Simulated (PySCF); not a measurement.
Compound: C2H10Si2.
Numbering: `[SiH3:1][CH2:2][CH2:3][SiH3:4]` (hydrogens: H5, H6, H7 on Si1; H8, H9 on C2; H10, H11 on C3; H12, H13, H14 on Si4)

The same species was optimised twice, with GFN2-xTB and with PBE0-D3(BJ)/def2-SVP (PySCF), and the same property calculations (PySCF, gas phase) were run on both structures.

```csv
coordinate,GFN2-xTB,PBE0-D3(BJ)/def2-SVP,change
Si4–H13 (Å),1.464,1.496,+0.032
Si1–H6 (Å),1.464,1.496,+0.032
Si4–H12 (Å),1.465,1.497,+0.032
Si1–H7 (Å),1.465,1.497,+0.032
Si4–H14 (Å),1.465,1.497,+0.032
Si1–H5 (Å),1.465,1.497,+0.032
Si1–C2 (Å),1.902,1.889,-0.013
C3–Si4 (Å),1.902,1.889,-0.013
C2–H8 (Å),1.092,1.105,+0.013
C2–H9 (Å),1.092,1.104,+0.012
C3–H11 (Å),1.092,1.104,+0.012
C3–H10 (Å),1.092,1.104,+0.012
C2–C3 (Å),1.530,1.533,+0.003
Si1–C2–H8 (°),109.8,107.8,-2.0
Si4–C3–H10 (°),109.8,107.8,-2.0
Si4–C3–H11 (°),109.7,107.8,-1.9
Si1–C2–H9 (°),109.7,107.8,-1.9
C3–C2–H9 (°),109.1,110.7,+1.6
C2–C3–H11 (°),109.2,110.7,+1.5
C2–C3–H10 (°),109.2,110.7,+1.5
C3–C2–H8 (°),109.2,110.8,+1.6
Si1–C2–C3–Si4 (°),-179,180,-1
```

Rotational constants: A = 18010, B = 1403, C = 1364 MHz (GFN2-xTB) against A = 17793, B = 1397, C = 1358 MHz (PBE0-D3(BJ)/def2-SVP). Point groups within 0.08 Å: C2h and C2h. Atoms that the bonding makes alike are paired by their places after alignment.

On the GFN2-xTB structure: lowest singlet, TDDFT (eV) 7.23 [CAM-B3LYP/def2-SVPD]; lowest triplet, Tamm–Dancoff (eV) 6.92 [CAM-B3LYP/def2-SVPD]; isotropic polarisability (au) 81.0 [CAM-B3LYP/def2-SVPD]; HOMO (eV) -9.24 [CAM-B3LYP/def2-SVPD]; LUMO (eV) 0.97 [CAM-B3LYP/def2-SVPD]; HOMO (eV) -7.96 [PBE0/pcSseg-1]; LUMO (eV) 0.57 [PBE0/pcSseg-1]; GIAO shielding of Si1/Si4 (mean) (ppm) 415.7 [PBE0/pcSseg-1]; GIAO shielding of C2/C3 (mean) (ppm) 179.4 [PBE0/pcSseg-1].

Question: What do these properties become on the PBE0-D3(BJ)/def2-SVP structure?

Answer: 
```
                                    property                level  on GFN2-xTB  on PBE0-D3(BJ)/def2-SVP  change
                  lowest singlet, TDDFT (eV)  CAM-B3LYP/def2-SVPD         7.23                     7.31   +0.08
           lowest triplet, Tamm–Dancoff (eV)  CAM-B3LYP/def2-SVPD         6.92                     7.00   +0.08
               isotropic polarisability (au)  CAM-B3LYP/def2-SVPD         81.0                     83.0    +2.0
                                   HOMO (eV)  CAM-B3LYP/def2-SVPD        -9.24                    -9.35   -0.11
                                   LUMO (eV)  CAM-B3LYP/def2-SVPD         0.97                     0.93   -0.04
energy, GFN2-xTB geometry as zero (kcal/mol)  CAM-B3LYP/def2-SVPD          0.0                     -1.4    -1.4
                                   HOMO (eV)        PBE0/pcSseg-1        -7.96                    -8.07   -0.11
                                   LUMO (eV)        PBE0/pcSseg-1         0.57                     0.56   -0.01
energy, GFN2-xTB geometry as zero (kcal/mol)        PBE0/pcSseg-1          0.0                     -1.5    -1.5
      GIAO shielding of Si1/Si4 (mean) (ppm)        PBE0/pcSseg-1        415.7                    411.8    -3.9
        GIAO shielding of C2/C3 (mean) (ppm)        PBE0/pcSseg-1        179.4                    179.0    -0.4
```

The heavy atoms differ by 0.009 Å rms after alignment. Among all bonds Si1–H5, Si1–H6, Si1–H7, Si4–H12, Si4–H13 and Si4–H14 change most and about equally (+0.032 Å). Changes are differences of the printed values. Neither structure is proved a minimum here.

Conformer computed: `[SiH3:1][CH2:2][CH2:3][SiH3:4]`: Si1–C2–C3–Si4 180°.

Wall-clock times with 14 atoms in the input: PBE0/pcSseg-1 NMR shielding (2 runs), 8.6 to 14 s each; TDDFT CAM-B3LYP/def2-SVPD (2 runs), 20 to 29 s each; PBE0-D3(BJ)/def2-SVP geometry optimisation, 30 s. They ran on one thread (processor not recorded). Each time covers all that its run computed.
